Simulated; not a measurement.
Computed order of ionisation of livermorium. At each step one electron was removed from each of the four highest sub-shells of the ion before, moves of one valence electron (up to charge 6) and the configuration listed by NIST were tried, and the lowest configuration was kept. All-electron calculation, scalar-relativistic Kohn-Sham, PBE, spin-polarised, spherical densities, finite nucleus; Fermi nuclear charge, rms radius of each element as measured or else 0.836 A^(1/3) + 0.57 fm. Program: a radial shooting solver on a logarithmic mesh with Libxc functionals. Open shells are filled with parallel spins first.

species,lowest configuration found,margin to the next tried (eV),IE (eV)
Lv,[Rn] 5f14 6d10 7s2 7p4,16.652,7.641
Lv+,[Rn] 5f14 6d10 7s2 7p3,17.637,16.486
Lv2+,[Rn] 5f14 6d10 7s2 7p2,16.586,24.230
Lv3+,[Rn] 5f14 6d10 7s2 7p1,18.089,32.362
Lv4+,[Rn] 5f14 6d10 7s2,19.821,62.576
Lv5+,[Rn] 5f14 6d10 7s1,8.165,75.066
Lv6+,[Rn] 5f14 6d10,8.682,97.750
Lv7+,[Rn] 5f14 6d9,70.940,113.54
Lv8+,[Rn] 5f14 6d8,72.266,129.72
Lv9+,[Rn] 5f14 6d7,73.644,146.26
Lv10+,[Rn] 5f14 6d6,75.067,163.11
Lv11+,[Rn] 5f14 6d5,76.524,185.64
Lv12+,[Rn] 5f14 6d4,72.603,203.70
Lv13+,[Rn] 5f14 6d3,74.699,222.05

Open shells are spherical and high-spin; term and fine-structure splittings are not resolved. Spin-orbit splitting is averaged out at the scalar-relativistic level.

Time and hardware: 15 timed runs behind this needed 0.29 to 2.8 s of wall time each (median 0.31 s), on one thread (processor not recorded).
